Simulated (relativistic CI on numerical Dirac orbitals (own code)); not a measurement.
**Judd-Ofelt analysis for No5+**

Calculated at this level of theory: Dirac-Coulomb-Breit CI, KLI orbitals optimised for each configuration, model QED (radiative potential, 1s self-energy scaled to tabulated hydrogen-like ionisation energies), valence Slater integrals scaled by 0.7 (own radial code, finite nucleus).

Configuration 5f¹¹ alone, in intermediate coupling. Take Ω₂ = 5.69, Ω₄ = 2.36, Ω₆ = 1.69 (10⁻²⁰ cm²) and refractive index n = 1.67 as given. A_ED = 64π⁴e²ν³ n(n² + 2)²/[27h(2J + 1)] Σ Ω_λ |U^λ|², in Gaussian units with ν in cm⁻¹, and A_MD is n³ times the free-ion magnetic-dipole rate; a dash marks a rate that is forbidden or under 2 % of the level's free-ion decay.

Emitting level ²D°5/2 at 22004 cm⁻¹ (radiative decay alone: multiphonon quenching in a host is left out, and the level can lie too high or too low):

```
     To  ν (cm⁻¹)  U² squared  U⁴ squared  U⁶ squared  Free-ion A(M1) (s⁻¹)
⁴I°15/2     22004      0.0000      0.0000      0.1200                     -
 ²G°9/2     13538      0.1885      0.0117      0.0015                     -
²H°11/2     10976      0.0000      0.0707      0.2045                     -
 ²P°3/2      8376      0.1407      0.0282      0.0000                  1.16
⁴I°13/2      4865      0.0000      0.1957      0.1215                     -
```

(1) Give the rates, branching ratios and the radiative lifetime.

## Answers

(1) The rates are:

```csv
To,λ (nm),A_ED (s⁻¹),A_MD (s⁻¹),β (%)
⁴I°15/2,454,1110,0,35.0
²G°9/2,739,1400,0,44.3
²H°11/2,911,348,0,11.0
²P°3/2,1194,261,5.39,8.4
⁴I°13/2,2055,39.4,0,1.2
```

τ_rad = 3.16e-04 s. Computed level positions enter as ν³, so measured ones would change the rates. For the strongest line (739 nm) and an assumed effective width Δλ = 16 nm (300 cm⁻¹), the Füchtbauer-Ladenburg formula σ = λ⁴A/(8πcn²Δλ) gives a peak emission cross-section of 1.2 × 10⁻²⁰ cm².

The run behind this needed 0.3 s of wall time on one thread (processor not recorded).
